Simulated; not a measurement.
CH4ClInOS, SMILES `C[O][In]([SH])[Cl]`. The species carries charge 0 and has multiplicity 1. In takes the def2 core potential.

Cartesian coordinates in Å:
```
C -0.949 -1.411 -0.107
O -0.611 -0.172 0.472
In 0.886 0.929 -0.167
S 1.378 3.011 0.811
Cl 2.112 0.020 -1.911
H -1.005 -2.173 0.678
H -1.932 -1.344 -0.588
H -0.230 -1.757 -0.860
H 0.351 2.897 1.673
```

Q: List the harmonic frequencies (cm⁻¹, unscaled) at PBE0-D4/def2-TZVP. (Best estimate.)

A: The calculation gave: 26, 68, 75, 87, 121, 234, 241, 345, 385, 550, 699, 1107, 1170, 1198, 1477, 1491, 1498, 2701, 3001, 3065, 3074.

Q: Is this a minimum?

A: Yes, all 21 modes are real.

Q: Give the ideal-gas thermochemistry at 298.15 K and 1 bar (rigid rotor, harmonic oscillator; point group C1, symmetry number 1).

A: Zero-point energy 135.3 kJ/mol; H(298) − E = 160.9 kJ/mol; entropy 415.0 J/(mol·K), of which translation 175.8, rotation 121.9, vibration 117.3; G(298) − E = 37.2 kJ/mol. Modes under 100 cm⁻¹ are hindered rotations or soft bends, so the harmonic entropy is rough.

Q: And at 400, 500, 600, 800 and 1000 K?

A: 
```tsv
T (K)	H − E (kJ/mol)	S (J/mol/K)	G − E (kJ/mol)
400	173.2	450.3	-6.9
500	186.3	479.5	-53.5
600	200.4	505.2	-102.7
800	230.8	548.8	-208.3
1000	263.6	585.4	-321.8
```

Q: Rotational constants (cm⁻¹)?

A: 0.07446, 0.04791, 0.02931.

Wall times of runs on this molecule (9 atoms): PBE0-D4/def2-TZVP relaxation, 1.9 min; PBE0-D4/def2-TZVP vibrational analysis, 2.9 min. They ran on 4 threads of Arm Neoverse V2. The hosts were shared, and the program was a development build.
